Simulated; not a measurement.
Relaxation of a periodic cell of 26 atoms, LiH16ClO8 (contents 8 H2O + 1 Li + 1 Cl, density as packed 1.09 g/cm³ with natural masses), to a largest force component of 0.3 eV/Å in at most 15 steps.

Theory: DFT PBE, scalar-relativistic, plane waves, PAW. Settings: cutoff 420 eV, k mesh 1x1x1, fermi-dirac smearing 0.02 eV, no spin polarisation.

```xyz
26
Lattice="6.5731 0.0000 0.0000 0.0000 6.5731 0.0000 0.0000 0.0000 6.5731" Properties=species:S:1:pos:R:3
O 3.333 3.958 4.828
H 3.303 4.721 4.231
H 3.401 3.197 4.233
O 4.850 3.412 6.811
H 4.756 4.233 6.305
H 4.887 2.722 6.132
O 6.355 1.370 4.014
H 5.629 1.895 3.647
H 6.151 0.464 3.739
O 4.168 6.234 2.281
H 4.072 6.960 1.648
H 4.135 5.437 1.731
O 1.191 0.830 0.028
H 0.283 0.507 -0.071
H 1.681 0.058 0.347
O 0.106 4.661 4.188
H 0.148 4.645 5.156
H 0.879 5.184 3.929
O 2.162 3.297 1.808
H 2.560 4.071 1.382
H 2.923 2.775 2.101
O 2.576 0.998 4.699
H 2.508 1.451 3.846
H 2.192 0.125 4.531
Li 0.008 5.188 1.188
Cl 5.677 1.597 1.471
```

Question: Where does it end, and by what steps?

Answer: The run ended unconverged. Limits of this set-up: coarse k mesh. After 14 steps the energy has fallen by 8.630 eV; H17 moved furthest, 1.66 Å. Joined: O4–Li25, O13–Li25, O16–Li25.

```tsv
step	energy less start (eV)	largest force component (eV/Å)	accepted
0	0.0000	2.961	yes
1	-1.9951	2.074	yes
2	-3.3854	1.882	yes
3	-4.7170	1.915	yes
4	-5.7903	1.984	yes
5	-6.6036	2.317	yes
6	-7.1612	1.891	yes
7	-7.5014	0.880	yes
8	-7.7376	0.875	yes
9	-7.9668	1.134	yes
10	-8.1592	1.158	yes
11	-8.3007	1.233	yes
12	-8.3934	1.133	yes
13	-8.5098	0.980	yes
14	-8.6296	0.927	yes
```

```xyz
26
Lattice="6.5731 0.0000 0.0000 0.0000 6.5731 0.0000 0.0000 0.0000 6.5731" Properties=species:S:1:pos:R:3
O 3.624 4.128 4.760
H 3.581 4.616 3.905
H 3.320 3.196 4.583
O 5.125 4.352 6.932
H 4.649 4.307 6.046
H 5.240 3.407 7.200
O 6.519 1.789 4.220
H 6.087 1.700 3.328
H 6.307 0.922 4.637
O 3.291 5.549 2.261
H 3.779 6.416 2.289
H 3.814 5.030 1.600
O 1.283 -0.034 0.485
H 1.113 0.917 0.743
H 2.066 -0.307 1.046
O 0.241 5.046 3.086
H -0.155 4.285 3.563
H 1.204 4.882 3.148
O 2.033 2.825 1.399
H 2.314 3.223 0.529
H 2.866 2.386 1.714
O 2.629 1.620 4.427
H 1.649 1.711 4.265
H 2.659 1.056 5.222
Li -0.277 5.606 1.254
Cl 4.973 1.363 1.564
```

Run time: 34 s on 1 thread of Arm Neoverse V1, with other jobs on the host, peak memory 0.35 GiB.
